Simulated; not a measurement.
An input meant for Cu(CO)(SH) (CHCuOS) (charge 0, triplet).

```yaml
crystal:
  periodic: [false, false, false]
  atoms:
    - {symbol: Cu, position_ang: [0.170618, 0.069088, -0.054138]}
    - {symbol: C, position_ang: [0.138083, 0.062677, 1.026349]}
    - {symbol: O, position_ang: [0.124516, 0.071804, 1.710709]}
    - {symbol: S, position_ang: [0.199886, 0.062017, -1.323780]}
    - {symbol: H, position_ang: [-0.676870, -0.286368, -1.366880]}
basis:
  gaussian: {orbitals: "6-31G*", fitting: {mean_field: def2-universal-jkfit}, final_grid: {core_spheres: 5, valence_spheres: 4, degree: 11}}
magnetization: {spin_polarized: true, initial_magnetization: 2}
hamiltonian: {xc: {name: HSE06}}
correlation: {method: rpa}
scf: {lower_state_search: full}
```

```sh
$ dft run in.yaml --threads 4 --pin off --events-out ev --progress --plain --max-ram 3916MiB
```

Output, abridged:

```
Functional definition: HSE06
562 factors; integrals over basis functions are off by at most 2.7e-1 eV
562 factors; integrals over basis functions are off by at most 1.8e-7 eV
mean field evaluation 1: about -58443.4793 eV, gradient 5.7e1 eV
mean field evaluation 2: about -58443.4261 eV, gradient 5.7e1 eV
mean field evaluation 4: about -58454.3162 eV, gradient 1.7e1 eV
mean field evaluation 8: about -58455.4205 eV, gradient 1.6e-1 eV
mean field evaluation 16: about -58455.4217 eV, gradient 1.5e-4 eV
mean field evaluation 32: about -58455.3852 eV, gradient 2.2e0 eV
mean field evaluation 64: about -58455.3287 eV, gradient 1.4e0 eV
mean field evaluation 96: about -58455.4217 eV, gradient 5.2e-3 eV
mean field evaluation 128: about -58403.7205 eV, gradient 8.1e1 eV
mean field evaluation 160: about -58455.4217 eV, gradient 4.4e-2 eV
mean field evaluation 192: about -58405.1844 eV, gradient 9.0e1 eV
mean field -58455.42170121 eV, -2148.1971250116 hartree, gradient 3.2e-6 eV, S^2 2.002514; 11 other end points of the search recorded, 0 dependent functions left out
12 core orbitals not correlated: weight in the atoms' cores, before any rotation towards them, 0.999 or more for the frozen orbitals, at most 0.001 for the correlated occupied ones
reference -58389.90690385 eV, -2145.7895006163 hartree; 19, 17 occupied and 56, 58 virtual orbitals, 562 factors
Total energy: -58417.23047214 eV, -2146.7936232302 hartree
```

In this input the geometry is squeezed to about two thirds of its size. The calculation finished and met its thresholds. The result belongs to that input, not to the species as meant.

The 6-31G sets use Cartesian d functions. HSE06 is defined as in plane-wave codes, on full-range PBE exchange. Correlated methods freeze 12 core orbitals.

Timing: the run behind this (5 atoms in its input) needed 8.5 s of wall time on 4 threads of Arm Neoverse V2. The host was shared with other jobs. The program was a development build.
